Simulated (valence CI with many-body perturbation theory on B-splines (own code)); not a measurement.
From CI to CI+MBPT in Fr³⁷⁺

Computed by valence CI with perturbative core correlation (CI+MBPT): four valence electrons over a frozen Dirac-Fock core [Kr] 4d10, a basis of 8 s, 8 p, 9 d, 9 f, 6 g, 3 h, 2 i functions for each j, with the one-electron correlation potential Σ1 (screened to all orders), the two-electron term Σ2, the three-electron term Σ3, Breit, model QED; selected single and double excitations, second order for the rest, scaled by the run's own slope (own B-spline code, finite nucleus).

No measured spectrum was set against this ion. As an estimate, large intervals hold to a few tenths of a per cent, small ones and those within an open d or f shell to about a per cent. Core correlation moves these levels by up to 6900 cm⁻¹, and in measured spectra 5 to 20 % of such shifts remained as error; rates that hang on mixing are uncertain with them. Only levels of the ground parity were solved; by the run's estimate the other parity begins above the list, which can be wrong where configurations are misplaced.

Each rung adds one term. CI alone is the Dirac-Coulomb CI over the frozen core; QED comes last and gives the full result, which names the levels. Energies are above (4f5/2^4) J=4 on the same rung, in eV.

Levels are named by their leading jj configuration (3d3/2^4 stands for four electrons in 3d with j = 3/2), which in mixed levels can hold well under half, so a name can repeat and another be missing. Letters in brackets count levels of one name in rising energy.

| Level | CI alone | + Σ1 | + Σ2 | + Σ3 | + Breit | Full |
| --- | --- | --- | --- | --- | --- | --- |
| (4f5/2^4) J=2 | 5.488 | 5.488 | 5.067 | 5.160 | 5.317 | 5.313 |
| (4f5/2^3 4f7/2) J=5 [a] | 7.015 | 7.119 | 7.349 | 7.369 | 6.983 | 7.017 |
| (4f5/2^3 4f7/2) J=4 [a] | 10.723 | 10.818 | 10.828 | 10.851 | 10.582 | 10.611 |
| (4f5/2^3 4f7/2) J=6 [a] | 10.904 | 11.033 | 11.251 | 11.258 | 10.626 | 10.668 |
| (4f5/2^3 4f7/2) J=1 [a] | 11.239 | 11.345 | 11.251 | 11.359 | 11.200 | 11.233 |
| (4f5/2^3 4f7/2) J=7 | 12.581 | 12.703 | 12.827 | 12.818 | 12.083 | 12.121 |
| (4f5/2^3 4f7/2) J=3 [a] | 12.763 | 12.873 | 12.804 | 12.881 | 12.592 | 12.625 |
| (4f5/2^3 4f7/2) J=2 [a] | 13.196 | 13.305 | 13.088 | 13.165 | 12.941 | 12.974 |
| (4f5/2^3 4f7/2) J=8 | 13.656 | 13.773 | 13.852 | 13.857 | 13.008 | 13.044 |
| (4f5/2^3 4f7/2) J=3 [b] | 13.741 | 13.853 | 13.594 | 13.699 | 13.491 | 13.524 |
| (4f5/2^3 4f7/2) J=2 [b] | 14.444 | 14.567 | 14.457 | 14.400 | 14.122 | 14.159 |
| (4f5/2^4) J=0 | 15.423 | 15.455 | 14.669 | 14.771 | 15.030 | 15.032 |
| (4f5/2^3 4f7/2) J=5 [b] | 16.427 | 16.560 | 16.414 | 16.460 | 15.975 | 16.014 |
| (4f5/2^2 4f7/2^2) J=6 [a] | 17.699 | 17.897 | 18.245 | 18.233 | 17.486 | 17.549 |
| (4f5/2^3 4f7/2) J=4 [b] | 18.566 | 18.728 | 18.476 | 18.626 | 18.165 | 18.213 |
| (4f5/2^2 4f7/2^2) J=7 [a] | 19.451 | 19.670 | 20.010 | 20.031 | 19.056 | 19.126 |
| (4f5/2^2 4f7/2^2) J=8 [a] | 20.831 | 21.056 | 21.351 | 21.396 | 20.262 | 20.333 |
| (4f5/2^3 4f7/2) J=1 [b] | 21.488 | 21.622 | 21.001 | 21.120 | 21.041 | 21.078 |
| (4f5/2^2 4f7/2^2) J=4 [a] | 21.498 | 21.709 | 21.619 | 21.702 | 21.168 | 21.229 |

Question: How does the ionisation energy move along the ladder, and which term matters most?

Answer: CI alone 1570.1, + Σ1 1573.8, + Σ2 1584.1, + Σ3 1584.2, + Breit 1583.7, + QED 1583.8 eV. The largest step is Σ2, 10.3 eV. NIST lists 1600 ± 80 eV (theoretical).

Run time: the run behind this took 4.6 min of wall time on one thread of Intel Xeon at 2.3 GHz. The host was shared with other jobs.
